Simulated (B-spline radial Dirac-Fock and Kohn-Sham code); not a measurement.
# How the binding energies of Hs¹⁰²⁺ add up

System: hassium as Hs¹⁰²⁺ in the configuration [He] 2s2 2p2 (predicted ground configuration); nuclear rms radius 5.9666 fm (A = 269).

These are calculated numbers from a radial atomic solver; the model is relaxed Dirac-Fock hole states (ΔSCF) with Breit and QED corrections and a finite nucleus. Correlation and solid-state effects are left out. Energies are counted from the vacuum level.

All terms are in eV, carry their sign (relaxation lowers the binding energy) and add up to the binding energy; ⟨r⟩ is the mean radius of the orbital in the initial state.

```
subshell  −ε (Koopmans)  relaxation    Gaunt  retardation      QED  binding energy  ⟨r⟩ (bohr)
       K       189490.1      -17.98  -733.45        31.30  -466.84        188303.2       0.010
      L1        48125.7       -1.73   -97.94         8.01   -92.09         47941.9       0.042
    L2,3        41371.8       -1.67  -104.42        24.37   -17.08         41273.0       0.045
```

For the deepest level, K (1s), the Breit terms make up -0.373 % of the binding energy, QED -0.248 % and orbital relaxation -0.010 %.

Going to the tabulated ground configuration of the next ion removes an electron from L2,3 (2p), computed at 41273.0 eV. NIST lists 47300 ± 500 eV as the ionisation energy of this species (theoretical), +6026.98 eV from the computed value. Where a p, d or f shell is open in either ion the computed value averages over both j values and all terms, while the table refers to the lowest levels; that difference holds spin-orbit splitting (largest in heavy or highly charged ions), term energies where several electrons share open shells, and correlation, and it can reach 10 % or more.
